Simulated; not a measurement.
`CC(=N)SBO` + `BCS` → `BCSBO` + `CC(=N)S`  (ligand exchange at a B–S bond)

Gas-phase electronic energies from the program, PBE0-D4/def2-TZVP geometries. CCSD(T)/CBS is the MP2 limit (def2-TZVPP, def2-QZVPP) plus CCSD(T) − MP2 in def2-TZVPP, frozen cores. Functionals use def2-TZVPP. B3LYP here is the variant with VWN-RPA as its local correlation; programs differ in this. Each species was taken in one conformer, which may not be the lowest. Close contacts that the SMILES don't draw, and that count in the energies: S···B 2.14 Å in `BCSBO`.

```tsv
level	ΔE (kcal/mol)
PBE	-11.4
B3LYP	-7.1
```

Task: What does CCSD(T)/CBS give? (Estimate.)

Result: The calculation gave: -9.2 kcal/mol. The listed levels differ from it by -2.2, 2.1 kcal/mol.

Largest T1 diagnostic among the species: 0.014.

From PBE to PBE0 (25 % exact exchange), in def2-TZVPP and without D4, ΔE moves by +1.2 kcal/mol. The D4 term adds −0.9 kcal/mol with B3LYP and −0.4 kcal/mol with PBE0; it sums over pairs of atoms, weighted by their polarisabilities, and B3LYP, whose exchange is more repulsive, gets the larger term. In def2-TZVPP, CCSD(T) changes the Hartree–Fock value by −8.6 kcal/mol (the triples alone add −1.6 kcal/mol) and MP2 changes it by −10.1 kcal/mol.

CCSD(T)/CBS has its own doubt, a few kJ/mol and more with outer-core shells, so smaller differences from it don't rank the levels.

Wall times of runs on species here (8 to 12 atoms): PBE0-D4/def2-TZVPP single point (4 runs), 1.2 to 3.8 s each; CCSD(T)/def2-TZVPP single point (4 runs), 23 s to 5.2 min each. They ran on 2 to 4 threads of various AMD EPYC and Arm Neoverse processors. The hosts were shared with other jobs. The program was a development build.
